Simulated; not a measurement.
Reactions of CH4BrNOSi (`N=C[SiH](O)Br`).

Isolated molecules relaxed with PBE0-D4/def2-TZVP; ΔE leaves out vibrations. CCSD(T)/CBS is the MP2 limit (def2-TZVPP, def2-QZVPP) plus CCSD(T) − MP2 in def2-TZVPP, frozen cores. This one scheme is used for every species. For Br outer-core shells are correlated without core-valence functions, which leaves a few kJ/mol of doubt a bond. Scalar relativity is left out up to krypton. One conformer a species, not always the lowest.

Order these by ΔE at CCSD(T)/CBS, lowest first. (An estimate is asked.)
A. `N=C[SiH](O)Br` + H₂S → `O[SiH](S)Br` + `C=N`
B. `N=C[SiH](O)Br` + CH₃OH → `CO[SiH](O)Br` + `C=N`
C. `N=C[SiH](O)Br` → `N=CBr` + `O[SiH]`
D. `N=C[SiH](O)Br` + `O[SiH3]` → `O[SiH](Br)O[SiH3]` + `C=N`

D (-141.3 kJ/mol), B (-124.1 kJ/mol), A (-69.6 kJ/mol), C (+324.5 kJ/mol).

Largest T1 diagnostic: 0.016, for `O[SiH]`.

Wall-clock times of runs on species here: PBE0-D4/def2-TZVP vibrational analysis (9 runs), 2.9 s to 3 min each. They ran on 2 to 4 threads of various AMD EPYC, Arm Neoverse and Intel Xeon processors (where recorded). Some shared hosts; development build.
